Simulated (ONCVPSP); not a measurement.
**Sc (Z = 21): ONCV pseudisation with BLYP, scalar-relativistic reference atom.**

scandium (Sc), optimised norm-conserving Vanderbilt (ONCV), made with ONCVPSP 4.0.1 (BLYP, scalar-relativistic). Core [Ar], reference 3d1 4s1.5 4p0.5. Waves: 4s: rc 2.30 bohr, ncon 4, nbas 9, qcut 2.4 1/bohr, 2 projectors, debl 2.6 Ha; 4p: rc 3.80 bohr, ncon 4, nbas 7, qcut 2 1/bohr, 3 projectors, debl 3.6 Ha; 3d: rc 2.00 bohr, ncon 3, nbas 8, qcut 7.4 1/bohr, 1 projector. Local part: polynomial inside 1.30 bohr (lpopt 1, dvloc0 6 Ha). Core correction: none.

(1) Is a potential produced?

Results:

(1) No. ONCVPSP 4.0.1 stopped with "optimize: ERROR ps0norm > uunorm, code will stop": the continuity conditions at rc already need more norm inside rc than the all-electron wave has, so norm conservation cannot be met. It happened in the s channel.

Run time: the ONCVPSP run behind this lasted 0.6 s of wall time on one thread (processor not recorded).
